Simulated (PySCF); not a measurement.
Screening by computed properties: pick the candidate that meets the target.

All species are isolated and taken at one optimised geometry, non-relativistic unless stated; the electronic structure was computed with PySCF and density fitting.

Dipoles, sizes and rotational constants follow the conformer. The torsions of the flexible species, by atom-mapped SMILES:
- `[CH:1]#[C:2][Si@:3]([F:4])([C:5]#[C:6][CH3:7])[CH2:8][CH:9]=[CH2:10]`: C2–Si3–C8–C9 63°, Si3–C8–C9–C10 -109°
- `[SiH3:1][CH2:2][C@H:3]([O:4][SiH3:5])[SiH2:6][SiH3:7]`: Si1–C2–C3–O4 -59°, C2–C3–O4–Si5 130°, C2–C3–Si6–Si7 69°
- `[CH:1]#[C:2][CH2:3][CH:4]([CH2:5][C:6]#[CH:7])[NH:8][SiH3:9]`: C2–C3–C4–C5 62°, C3–C4–C5–C6 63°, C3–C4–N8–Si9 -158°
- `[CH3:1][CH2:2][SiH2:3][O:4][SiH:5]([SiH3:6])[SiH3:7]`: C1–C2–Si3–O4 -179°, C2–Si3–O4–Si5 -159°, Si3–O4–Si5–Si6 88°

Problem. Wanted: HOMO energy between -7.3 eV and -7.1 eV (PBE0/pcSseg-1) and dipole moment above 0.7 D (PBE0/pcSseg-1), at GFN2-xTB geometries. Which candidate meets both?
A. `CCC#CC1=C(F)C=C[SiH2]1`
B. `C#C[Si@](F)(C#CC)CC=C`
C. `[SiH3]C[C@H](O[SiH3])[SiH2][SiH3]`
D. `C#CCC(CC#C)N[SiH3]`
E. `[O-][n+]1cc(ccc1)C#N`
F. `CC[SiH2]O[SiH]([SiH3])[SiH3]`

Solution. B. Computed values:
```csv
species,HOMO energy,dipole moment
CC[SiH2]O[SiH]([SiH3])[SiH3],-7.75 eV,0.59 D
[SiH3]C[C@H](O[SiH3])[SiH2][SiH3],-7.45 eV,0.90 D
C#C[Si@](F)(C#CC)CC=C,-7.25 eV,2.67 D
[O-][n+]1cc(ccc1)C#N,-7.04 eV,4.10 D
C#CCC(CC#C)N[SiH3],-6.87 eV,0.31 D
CCC#CC1=C(F)C=C[SiH2]1,-6.16 eV,1.58 D
```

Timing: 6 timed runs behind this (PBE0/pcSseg-1 NMR shielding; inputs of 13 to 21 atoms) took 40 s to 1.7 min of wall time each (median 64 s), on one thread of Arm Neoverse N1 or Arm Neoverse V1. The hosts were shared, so the times are rough.
